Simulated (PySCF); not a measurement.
This PySCF input asks for the NMR shieldings of SMILES BrB(C(=C=CC)CF)F, C₅H₆BBrF₂; the geometry comes from GFN2-xTB.

```python
import basis_set_exchange as bse
import numpy as np
from pyscf import gto, dft
from pyscf.prop import nmr

atoms = """
C     2.441561   -0.494691    0.762333
C     1.538817    0.560256    0.200916
C     0.288929    0.382724   -0.070264
C    -1.001764    0.224753   -0.275685
C    -1.491993   -0.272452   -1.621527
F    -1.871907   -1.592503   -1.519917
B    -2.024647    0.488846    0.854422
F    -3.321151    0.457784    0.626864
Br   -1.488470    0.918204    2.606179
H     3.308075   -0.624293    0.116142
H     1.919076   -1.442120    0.858288
H     2.792044   -0.181230    1.744516
H     1.989720    1.528803    0.023789
H    -0.704291   -0.227622   -2.379509
H    -2.378413    0.281531   -1.948461
"""
names = dict.fromkeys(["C", "F", "B", "Br", "H"], "pcSseg-1")
basis = {el: gto.basis.parse(bse.get_basis(n, elements=[el], fmt="nwchem")) for el, n in names.items()}
mol = gto.M(atom=atoms, basis=basis, charge=0, verbose=0)
mf = dft.RKS(mol, xc="PBE0")
mf.grids.level = 2
mf.grids.alignment = dft.numint.BLKSIZE   # the property module wants whole blocks of grid points
mf.conv_tol = 1e-9
mf.kernel()

calc = nmr.RKS(mf)   # GIAO
C = mf.mo_coeff
Co = C[:, mf.mo_occ > 0]
resp = mf.gen_response(singlet=True, hermi=2)
def vind(x):   # induced exchange potential for any number of trial vectors
    d = np.einsum("pi,xij,qj->xpq", C, 2 * x.reshape(-1, C.shape[1], Co.shape[1]), Co, optimize=True)
    return np.einsum("xpq,pi,qj->xij", resp(d - d.transpose(0, 2, 1)), C, Co, optimize=True).ravel()
mo1, _ = nmr.rhf.solve_mo1(calc, with_cphf=vind)
sigma = calc.kernel(mo1)
for i, s in enumerate(sigma):   # ppm
    print("%2d %-2s %9.2f" % (i, mol.atom_pure_symbol(i), np.trace(s) / 3))
```

Question: What does it print?

Answer: 
```
 0 C     171.53
 1 C      95.40
 2 C     -52.02
 3 C      84.36
 4 C     101.82
 5 F     397.10
 6 B      54.73
 7 F     191.71
 8 Br   2352.93
 9 H      29.78
10 H      29.73
11 H      29.65
12 H      26.08
13 H      26.63
14 H      26.23
```

These numbers come from an equivalent density-fitted implementation of the same equations, which agrees with the script to about 0.01 ppm for H and up to a few tenths of a ppm for heavy atoms, so last digits may differ.

Relativistic effects, spin–orbit coupling among them, are left out; they matter for Br and for the light atoms bonded to it.

Size and cost of the density-fitted run: 207 basis functions, 73 s wall time on 1 thread of an Arm Neoverse N1, shared host; peak memory 1 GiB.
